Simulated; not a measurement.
Reaction (substitution at a C–Ga bond): `[SiH3]C[CH2][GaH2]` + H₂Se → `[SiH3]CC[SeH]` + `[GaH3]`

Gas-phase electronic energies from the program, PBE0-D4/def2-TZVP geometries. CCSD(T)/CBS adds triple-zeta CCSD(T) − MP2 to the extrapolated MP2 energy (def2 sets, frozen cores). DFT in def2-TZVPP. For Ga, Se outer-core shells are correlated without core-valence functions, which leaves a few kJ/mol of doubt a bond. Scalar relativity is left out up to krypton. Each species was taken in one conformer, which may not be the lowest.

| level | ΔE (kJ/mol) |
| --- | --- |
| ωB97X-V | 27.8 |
| MP2/def2-QZVPP | 33.6 |

What does CCSD(T)/CBS give? (Estimate.)

The program gave: +35.7 kJ/mol. The listed levels differ from it by -7.9, -2.1 kJ/mol.

Largest T1 diagnostic among the species: 0.013.

The D4 term adds +5.4 kJ/mol with B3LYP and +2.8 kJ/mol with PBE0; it sums over pairs of atoms, weighted by their polarisabilities, and B3LYP, whose exchange is more repulsive, gets the larger term. In def2-TZVPP, CCSD(T) changes the Hartree–Fock value by +23.7 kJ/mol (the triples alone add +2.1 kJ/mol) and MP2 changes it by +23.5 kJ/mol.

B3LYP here is the variant with VWN-RPA as its local correlation; programs differ in this.

CCSD(T)/CBS has its own doubt, a few kJ/mol and more with outer-core shells, so smaller differences from it don't rank the levels.

Wall-clock times of runs on species here (3 to 13 atoms): PBE0-D4/def2-TZVPP single point (4 runs), 0.56 to 4.8 s each; CCSD(T)/def2-TZVPP single point (4 runs), 1.4 s to 4.9 min each. They ran on 2 to 4 threads of various AMD EPYC and Arm Neoverse processors (where recorded). Some hosts were shared with other jobs. The program was a development build.
